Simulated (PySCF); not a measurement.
Y2(mu-F)2(F)4 (F₆Y₂), SMILES [F][Y]([F])[F].[F][Y]([F])[F] (of the two monomers; the molecule is their bridged dimer), neutral, multiplicity 1.

The structure is a stationary point at B3LYP-D3(BJ)/def2-SVP. The def2 effective core potentials stand for the cores of Y; spin–orbit coupling is left out.

The numbers are results of TDA-M06-2X/def2-SVPD (PySCF), not measurements.

Vertical excitations.  State labels are in the subgroup D2h.

```csv
state,symmetry,energy (eV),λ (nm),f,main pairs
S1,B3g,8.48,146,0.000,"HOMO−1→LUMO 61 %, HOMO→LUMO+1 32 %"
S2,B2u,8.48,146,0.003,"HOMO→LUMO 61 %, HOMO−1→LUMO+1 31 %"
S3,Ag,8.72,142,0.000,"HOMO−2→LUMO 63 %, HOMO−5→LUMO+1 30 %"
S4,B1u,8.73,142,0.023,"HOMO−5→LUMO 60 %, HOMO−2→LUMO+1 32 %"
S5,B2g,8.77,141,0.000,"HOMO−3→LUMO 62 %, HOMO−4→LUMO+1 30 %"
S6,B3u,8.77,141,0.096,"HOMO−4→LUMO 62 %, HOMO−3→LUMO+1 30 %"
T1,B3g,8.43,147,0,"HOMO−1→LUMO 60 %, HOMO→LUMO+1 32 %"
T2,B2u,8.43,147,0,"HOMO→LUMO 60 %, HOMO−1→LUMO+1 31 %"
```
Triplets are in the Tamm–Dancoff approximation.
